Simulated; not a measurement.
Compare A (`BCC(B)O`) with its isomer B (`BCCBO`).

Gas-phase electronic energies from the program, PBE0-D4/def2-TZVP geometries. CCSD(T)/CBS is the MP2 limit (def2-TZVPP, def2-QZVPP) plus CCSD(T) − MP2 in def2-TZVPP, frozen cores. Functionals use def2-TZVPP. B3LYP here is the variant with VWN-RPA as its local correlation; programs differ in this. One conformer a species, not always the lowest.

**Question.** Which isomer does CCSD(T)/CBS put lower? Give the gap. (Best estimate.)

**Answer.** Computed: B, by 54.8 kcal/mol.

**Question.** Give E(B) − E(A) in kcal/mol with CCSD(T)/def2-TZVPP, ωB97M-V, B3LYP-D4, B3LYP, HF/def2-TZVPP, PBE-D4, MP2/def2-TZVPP. (An estimate is asked.)

**Answer.** The calculation gave: CCSD(T)/def2-TZVPP -54.7, ωB97M-V -54.7, B3LYP-D4 -54.5, B3LYP -55.3, HF/def2-TZVPP -54.9, PBE-D4 -53.8, MP2/def2-TZVPP -55.8. None reverses the order clearly.

Largest T1 diagnostic: 0.012.

The D4 term adds +0.8 kcal/mol with B3LYP and +0.4 kcal/mol with PBE0; it sums over pairs of atoms, weighted by their polarisabilities, and B3LYP, whose exchange is more repulsive, gets the larger term.

Wall times of runs on species here (13 atoms): PBE-D4/def2-TZVPP single point (2 runs), 2.1 to 2.4 s each; CCSD(T)/def2-TZVPP single point (2 runs), 2 to 2.9 min each. They ran on 4 threads of Arm Neoverse V2. The hosts were shared, and the program was a development build.
